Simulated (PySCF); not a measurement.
**Dipole response of Po (polonium, neutral)**

[Xe] 4f14 5d10 6s2 6p4, high-spin 3P determinant. Computed with PySCF 2.14 in x2c-TZVPPall with one added diffuse shell each of s, p, d, f type (12s8p7d4f, 99 functions), with the spin-free X2C one-electron Hamiltonian (Gaussian nucleus). Coupled (time-dependent) response in atomic units; α is the mean over directions.

```tsv
method	mean α (bohr³)	α xx, yy, zz	C₆ (like pair)	S(−4)
PW91	47.89	44.43, 54.83, 44.43	593.7	554.7
```

S(−4) is the Cauchy moment in α(ω) = α(0) + S(−4) ω² + …

Reference α: 44 ± 4 bohr³ (recommended; Schwerdtfeger and Nagle, table of static dipole polarizabilities (2023 update)). Published C₆: 424.0 (Gould and Bucko (2016)).

Spin-orbit coupling is absent.

α(iu) at PW91:

```csv
u (hartree),α(iu) (bohr³)
0,47.89
0.0500,46.56
0.100,43.07
0.200,33.86
0.300,25.85
0.500,15.92
0.750,9.957
1.00,6.953
1.50,4.125
2.00,2.823
3.00,1.612
5.00,0.7431
```

A single London oscillator, α(iu) = α/(1 + u²/ω²), gives C₆ = (3/4) ω α². Matching the computed C₆ needs ω = 4 × 593.7 / (3 × 47.89²) = 0.345 hartree.

The components differ because the open shell of this determinant is not spherical; for a pure term their mean is the scalar polarisability.

Spin-orbit coupling is strong in this species (close to jj coupling), so the high-spin LS determinant is a model state, not a physical level.
